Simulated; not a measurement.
Values are calculated unless marked as measured or tabulated.
Neutral lawrencium, 103 electrons, occupied as [Rn] 5f14 7s2 7p1 (the NIST ground configuration). Level of theory: scalar-relativistic Kohn-Sham, AM05, spin-polarised, spherical densities, point nucleus; open shells are filled with parallel spins first (spin-orbit coupling, left out, can overturn this in heavy ions) (a radial shooting solver on a logarithmic mesh with Libxc functionals).

Unscreened Slater integrals over Kohn-Sham orbitals (cm^-1). They are taken over the spin-up orbitals.

| integral | value |
|---|---|
| F0(7p,7p) | 38696 |
| F2(7p,7p) | 20834 |
| F0(7p,7s) | 45190 |
| G1(7p,7s) | 22401 |
| F0(7p,5f) | 50572 |
| F2(7p,5f) | 5715.4 |
| G2(7p,5f) | 1347.9 |
| G4(7p,5f) | 1182.8 |
| F0(7p,6p) | 49595 |
| F2(7p,6p) | 9166.7 |
| G0(7p,6p) | 1452.0 |
| G2(7p,6p) | 1957.2 |
| F0(7s,7s) | 59142 |
| F0(7s,5f) | 75745 |
| G3(7s,5f) | 3444.1 |
| F0(7s,6p) | 73123 |
| G1(7s,6p) | 7602.1 |
| F0(5f,5f) | 202390 |
| F2(5f,5f) | 100000 |
| F4(5f,5f) | 65318 |
| F6(5f,5f) | 47995 |
| F0(5f,6p) | 151860 |
| F2(5f,6p) | 63861 |
| G2(5f,6p) | 38935 |
| G4(5f,6p) | 29003 |
| F0(6p,6p) | 131710 |
| F2(6p,6p) | 71773 |

Derived for the open shells (J is the average intra-shell exchange parameter used in DFT+U). 7p: J = F2/5 = 4167 cm^-1.

Time and hardware: the run behind this took 0.56 s of wall time on one thread (processor not recorded).
